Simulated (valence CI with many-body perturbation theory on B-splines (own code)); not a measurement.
Bh XLII: E2, M1, M2 decay

Method: configuration interaction combined with many-body perturbation theory (CI+MBPT): six valence electrons over a frozen Dirac-Fock core [Kr] 4d10 4f14, a basis of 9 s, 9 p, 8 d, 6 f, 3 g, 1 h functions for each j, with the one-electron correlation potential Σ1, the two-electron term Σ2, the three-electron term Σ3, Breit, model QED; selected CI, second order for the rest, scaled by the run's own slope (own B-spline code, finite nucleus).

The last digits are not significant, and no measured levels were compared; by estimate large intervals hold to a few tenths of a per cent, small ones and those within an open d or f shell to about a per cent. The list stops below the first excitations out of the core. The start configuration was taken from a lighter ion of the sequence.

Lines 1 to 11 of 11 in falling wavelength, among levels below 2562300 cm⁻¹, chosen from the decays that carry over 1 % of a level's rate. Wavelengths and rates use the calculated energies. Electric multipoles are in the length gauge with retardation, E1 and E2 with the static RPA response of the core. M1 uses the relativistic operator with retardation. S is in atomic units (e²a₀⁴ for E2 and M2, e²a₀⁶ for E3), for M1 in squared Bohr magnetons. Weak lines are less certain than strong ones. Lines between different terms over intervals too small for the method are left out, as are lines whose strength nearly cancels.

Levels are named by their leading jj configuration (3d3/2^4 stands for four electrons in 3d with j = 3/2), which in mixed levels can hold well under half, so a name can repeat and another be missing.

```tsv
λ vac (nm)	Upper	Lower	Type	A (s⁻¹)	S (a.u.)
579.1	(5s^2 5p1/2^2 5p3/2 5d3/2) J=0	(5s^2 5p1/2^2 5p3/2 5d3/2) J=2	E2	1.22e-02	7.10e-02
171.7	(5s^2 5p1/2^2 5p3/2^2) J=0	(5s^2 5p1/2^2 5p3/2^2) J=2	E2	5.35e+00	7.12e-02
40.11	(5s^2 5p1/2^2 5p3/2 5d5/2) J=4	(5s^2 5p1/2^2 5p3/2 5d3/2) J=3	M1	1.78e+05	3.83e+00
8.080	(5s^2 5p1/2^2 5p3/2 5d3/2) J=0	(5s^2 5p1/2^2 5p3/2^2) J=2	M2	2.26e-01	6.95e-10
6.729	(5s^2 5p1/2 5p3/2^3) J=1	(5s^2 5p1/2^2 5p3/2^2) J=0	M1	1.81e+07	6.12e-01
6.684	(5s^2 5p1/2^2 5p3/2 5d5/2) J=4	(5s^2 5p1/2^2 5p3/2^2) J=2	M2	1.51e+04	1.62e-04
6.609	(5s^2 5p1/2 5p3/2^3) J=2	(5s^2 5p1/2^2 5p3/2^2) J=0	E2	4.66e+06	2.62e-02
6.475	(5s^2 5p1/2 5p3/2^3) J=1	(5s^2 5p1/2^2 5p3/2^2) J=2	M1	4.95e+07	1.49e+00
6.475	(5s^2 5p1/2 5p3/2^3) J=1	(5s^2 5p1/2^2 5p3/2^2) J=2	E2	1.29e+07	3.92e-02
6.364	(5s^2 5p1/2 5p3/2^3) J=2	(5s^2 5p1/2^2 5p3/2^2) J=2	M1	3.01e+07	1.44e+00
6.364	(5s^2 5p1/2 5p3/2^3) J=2	(5s^2 5p1/2^2 5p3/2^2) J=2	E2	1.89e+07	8.79e-02
```

Cost: the calculation behind this took 7.9 min on one thread of Intel Xeon at 2.3 GHz. The host was shared with other jobs, which can slow a run.
